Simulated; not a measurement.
Reaction (redistribution): `CO[Si](C)(O)Br` + `[NH2][Sn][F]` → `CO[Si](C)(O)F` + `[NH2][Sn][Br]`

Computed with an electronic-structure code on PBE0-D4/def2-TZVP structures; ΔE is electronic, products minus reactants. CCSD(T)/CBS is the MP2 limit (def2-TZVPP, def2-QZVPP) plus CCSD(T) − MP2 in def2-TZVPP, frozen cores. Functionals use def2-TZVPP. B3LYP here is the variant with VWN-RPA as its local correlation; programs differ in this. Elements past krypton have def2 core potentials. For Br, Sn outer-core shells are correlated without core-valence functions, which leaves a few kJ/mol of doubt a bond. Scalar relativity is left out up to krypton. One conformer a species, not always the lowest.

Q: Is it downhill or uphill in electronic energy at CCSD(T)/CBS, and by how much? (Estimate.)

A: Computed: Downhill: ΔE = -96.6 kJ/mol.

Q: What do these levels give: PBE-D4, r2SCAN-D4, B3LYP-D4, ωB97M-V, B2PLYP, PBE, B3LYP, HF/def2-TZVPP, MP2/def2-TZVPP, CCSD/def2-TZVPP, CCSD(T)/def2-TZVPP, HF/def2-QZVPP? (Estimate.)

A: The calculation gave: PBE-D4 -86.1, r2SCAN-D4 -95.4, B3LYP-D4 -97.7, ωB97M-V -94.2, B2PLYP -100.1, PBE -88.6, B3LYP -101.8, HF/def2-TZVPP -120.8, MP2/def2-TZVPP -97.4, CCSD/def2-TZVPP -103.4, CCSD(T)/def2-TZVPP -99.9, HF/def2-QZVPP -119.7 kJ/mol.

Largest T1 diagnostic among the species: 0.017.

In def2-TZVPP, CCSD(T) changes the Hartree–Fock value by +20.8 kJ/mol (the triples alone add +3.5 kJ/mol) and MP2 changes it by +23.3 kJ/mol. The D4 term adds +4.1 kJ/mol with B3LYP and +2.4 kJ/mol with PBE0; it sums over pairs of atoms, weighted by their polarisabilities, and B3LYP, whose exchange is more repulsive, gets the larger term.

Wall-clock times of runs on species here (5 to 13 atoms): PBE-D4/def2-TZVPP single point (4 runs), 0.9 to 7.5 s each on 2 threads, plus one NVIDIA H100 GPU for 2 of the runs; PBE0-D4/def2-TZVP vibrational analysis (2 runs), 23 to 99 s each on 2 threads. The processor was AMD EPYC 7R13 (where recorded). Some hosts and some GPUs were shared, and the program was a development build.
